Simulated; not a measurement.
A set of 12 reactions (hydrolysis), with CCSD(T)/CBS values in kJ/mol:

```
                                                           reaction      ΔE
                     `[NH2][AlH][OH]` + H₂O → `[OH][AlH][OH]` + NH₃   -45.5
                 `O[SiH](Cl)[GeH3]` + H₂O → `O[SiH](O)[GeH3]` + HCl     7.7
`[OH][Hf]([OH])([OH])[Br]` + H₂O → `[OH][Hf]([OH])([OH])[OH]` + HBr    52.1
                                  `BC(B)=C` + H₂O → `BC(=C)O` + BH₃    80.7
                            `CCC(O)(F)F` + H₂O → `OCC(O)(F)F` + CH₄    51.4
                                    `C[Si]N` + H₂O → `C[Si]O` + NH₃   -17.7
         `[NH2][Al]([NH2])[SH]` + H₂O → `[NH2][Al]([OH])[SH]` + NH₃   -47.5
                          `C[SiH2]BCCl` + H₂O → `OBCCl` + `C[SiH3]`  -164.7
  `C[O][Sn]([F])([F])[O]C` + H₂O → `C[O][Sn]([OH])([F])[F]` + CH₃OH    -0.6
                `C=C(F)[SiH2][SeH]` + H₂O → `O[SiH2][SeH]` + `C=CF`   -94.5
               `N=[C](O)[AlH][SH]` + H₂O → `N=C(O)O` + `[AlH2][SH]`    24.6
                     `[NH2][InH][Br]` + H₂O → `[OH][InH][Br]` + NH₃   -11.2
```

Computed with an electronic-structure code on PBE0-D4/def2-TZVP structures; ΔE is electronic, products minus reactants. CBS: MP2 limit from def2 TZ/QZ plus the TZ coupled-cluster correction, frozen cores. Small cases extrapolate CCSD(T) itself. DFT in def2-TZVPP. B3LYP here is the variant with VWN-RPA as its local correlation; programs differ in this. Elements past krypton have def2 core potentials. For Br, Ge, Hf, In, Se, Sn outer-core shells are correlated without core-valence functions, which leaves a few kJ/mol of doubt a bond. Scalar relativity is left out up to krypton. Each species was taken in one conformer, which may not be the lowest. Close contacts that the SMILES don't draw, and that count in the energies: Cl···B 2.17 Å in `C[SiH2]BCCl`.

(1) Give the mean, mean absolute and largest difference (level minus CCSD(T)/CBS, kJ/mol) for: PBE-D4, PBE0-D4, B3LYP-D4, ωB97M-V, PBE, r2SCAN, PBE0, B3LYP, HF/def2-TZVPP, MP2/def2-TZVPP, SCS-MP2/def2-TZVPP, CCSD/def2-TZVPP, HF/def2-QZVPP, MP2/CBS(def2). (Estimate.)

The largest T1 diagnostic in the set is 0.015, for `[OH][Hf]([OH])([OH])[OH]` (customary mark 0.02).

CCSD(T)/CBS is a level of theory with its own doubt, and the functionals carry their triple-zeta basis error, so these figures describe this set and don't rank the functionals.

Answers

(1) The calculation gave: 
```
             level   mean  mean absolute  largest
            PBE-D4   -2.7            5.8    -17.0
           PBE0-D4   -2.1            4.6    -17.2
          B3LYP-D4   -6.2            6.2    -13.0
           ωB97M-V   -5.6            5.6    -13.7
               PBE   -5.4            6.0    -18.6
            r2SCAN   -7.1            7.1    -19.6
              PBE0   -4.5            4.9    -20.7
             B3LYP  -10.4           10.4    -22.5
     HF/def2-TZVPP  -13.4           14.0    -41.1
    MP2/def2-TZVPP   -1.0            2.0     -3.3
SCS-MP2/def2-TZVPP   -4.5            4.5    -10.2
   CCSD/def2-TZVPP   -4.6            4.7    -10.4
     HF/def2-QZVPP  -13.3           13.8    -41.5
     MP2/CBS(def2)    2.4            2.5      7.2
```

Wall-clock times of runs on species here (2 to 13 atoms): PBE-D4/def2-TZVPP single point (34 runs), 0.25 to 13 s each on 2 to 4 threads, plus one NVIDIA H100 GPU for one of the runs; B3LYP-D4/def2-TZVPP single point (34 runs), 0.25 to 17 s each on 2 to 4 threads, plus one NVIDIA H100 GPU for one of the runs; CCSD(T)/def2-QZVPP single point (11 runs), 0.95 to 87 s each on 2 to 4 threads, plus one NVIDIA H100 GPU for 2 of the runs; wB97M-V/def2-TZVPP single point (34 runs), 0.55 to 36 s each on 2 to 4 threads, plus one NVIDIA H100 GPU for one of the runs; PBE0-D4/def2-TZVP relaxation (34 runs), 0.65 s to 1.7 min each on 2 to 4 threads, plus one NVIDIA H100 GPU for 2 of the runs; PBE0-D4/def2-TZVP vibrational analysis (28 runs), 0.8 s to 6.5 min each on 2 to 4 threads, plus one NVIDIA H100 GPU for 2 of the runs. They ran on various AMD EPYC, Arm Neoverse and Intel Xeon processors (where recorded). Some hosts and some GPUs were shared, and the program was a development build.
